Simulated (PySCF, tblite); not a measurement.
Isomers of C5H9Cl2FSi2, one GFN2-xTB conformer each. Single-point energies are computed at PBE0/pcSseg-1 (PySCF, gas phase, no added dispersion term), electronic only.

Question: Rank them by PBE0/pcSseg-1 energy, lowest first (kJ/mol).
A. `[F:1][C@@H:2]1[SiH2:3][CH:4]=[CH:5][SiH2:6][C@@H:7]1[CH:8]([Cl:9])[Cl:10]` with Si6–C7–C8–Cl9 48°, F1–C2–Si3–C4 -67°, C2–Si3–C4–C5 -16°, C4–C5–Si6–C7 -7°, C5–Si6–C7–C8 164°
B. `[CH3:1][SiH2:2][C@@H:3]([F:4])[C:5]#[C:6][SiH2:7][CH:8]([Cl:9])[Cl:10]` with C1–Si2–C3–F4 -63°, C6–Si7–C8–Cl9 58°

Answer: A (0.0), B (113.7).

As drawn, the lower has a C=C bond outside aromatic rings, which the higher lacks; the higher has a C≡C bond, which the lower lacks. GFN2-xTB itself gives, in the same order: 0.0, 109.6. Both levels put the same isomer lowest.

Q: Which frontier levels, dipoles and rotational constants go with these structures?

A: 
```
                               SMILES  HOMO (eV, PBE0/pcSseg-1)  LUMO (eV)  dipole (D)       A, B, C (MHz)
F[C@@H]1[SiH2]C=C[SiH2][C@@H]1C(Cl)Cl                     -8.12      -1.05        2.37  1139, 520.9, 403.0
     C[SiH2][C@@H](F)C#C[SiH2]C(Cl)Cl                     -7.79      -1.06        1.90  1307, 304.2, 269.4
```

Q: What happens when harmonic zero-point energies from GFN2-xTB frequencies are added?

A: 
```json
{"SMILES": "F[C@@H]1[SiH2]C=C[SiH2][C@@H]1C(Cl)Cl", "ZPE (kJ/mol)": "315.8", "electronic (kJ/mol)": "0.0", "with ZPE (kJ/mol)": "0.0"}
{"SMILES": "C[SiH2][C@@H](F)C#C[SiH2]C(Cl)Cl", "ZPE (kJ/mol)": "304.2", "electronic (kJ/mol)": "113.7", "with ZPE (kJ/mol)": "102.1"}
```

The zero-point energies span 11.6 kJ/mol. The order is unchanged.

Wall times with 19 atoms in the input: PBE0/pcSseg-1 NMR shielding in PySCF (2 runs), 73 to 85 s each. They ran on one thread of Arm Neoverse V1. Each time covers all that its run computed. The hosts were shared, so the times are rough.
